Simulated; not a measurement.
FH2O2Sn, SMILES `[OH][Sn]([OH])[F]` radical. Total charge 0; spin multiplicity 2. Sn: def2 effective core potential.

```xyz
6

O     1.459   -0.328    0.237
Sn   -0.391   -0.550   -0.400
O    -1.054    1.267   -0.717
F    -1.406   -1.203    1.101
H     1.751   -1.038    0.818
H    -0.359    1.851   -1.039
```

Problem. What are the harmonic wavenumbers in cm⁻¹ at PBE0-D4/def2-TZVP (finite differences of forces, unscaled)? (Best estimate.)

Solution. Computed: 92, 105, 178, 192, 219, 591, 600, 606, 813, 841, 3853, 3865.

Problem. Is this a minimum?

Solution. Yes, all 12 modes are real.

Problem. Give the ideal-gas thermochemistry at 298.15 K and 1 bar (rigid rotor, harmonic oscillator; point group C1, symmetry number 1).

Solution. Zero-point energy 71.5 kJ/mol; H(298) − E = 91.4 kJ/mol; entropy 351.5 J/(mol·K), of which translation 173.0, rotation 109.0, vibration 63.7, electronic 5.8; G(298) − E = -13.4 kJ/mol. Modes under 100 cm⁻¹ are hindered rotations or soft bends, so the harmonic entropy is rough.

Problem. Rotational constants (cm⁻¹)?

Solution. 0.1573, 0.1514, 0.09621.

Wall-clock times of runs on this molecule (6 atoms): PBE0-D4/def2-TZVP relaxation, 37 s; PBE0-D4/def2-TZVP vibrational analysis, 61 s. They ran on 4 threads of Arm Neoverse V2. The hosts were shared, so the times are rough. The program was a development build.
